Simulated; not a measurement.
Cartesian coordinates in Å:
```
O -0.401 -3.729 0.157
C -0.141 -2.625 -0.084
N 0.130 -1.478 -0.334
Ti 0.550 0.295 -0.728
F -0.022 0.692 -2.324
F 2.277 0.516 -0.660
N -0.273 1.400 0.527
C -0.804 2.119 1.334
O -1.316 2.810 2.112
```

Charge 0, multiplicity 1.

(1) List the PBE0/def2-TZVPP orbital energies in eV (the Gaussian-basis code of the program). (An estimate is asked.)

Answers

(1) Computed: Occupied: -4877.25, -674.59, -674.59, -547.81, -524.76, -524.76, -457.45, -457.44, -457.43, -392.49, -392.49, -282.61, -282.61, -68.91, -44.65, -44.47, -44.29, -32.86, -32.64, -31.85, -31.85, -26.60, -26.54, -15.68, -15.57, -14.56, -14.45, -13.97, -13.95, -13.93, -13.84, -13.68, -13.67, -13.17, -13.04, -12.86, -12.47, -10.03, -9.59, -9.56, -9.25. Lowest empty: -3.46, -3.33, -2.22, -2.11, -2.02, -0.28, 1.01, 1.35.
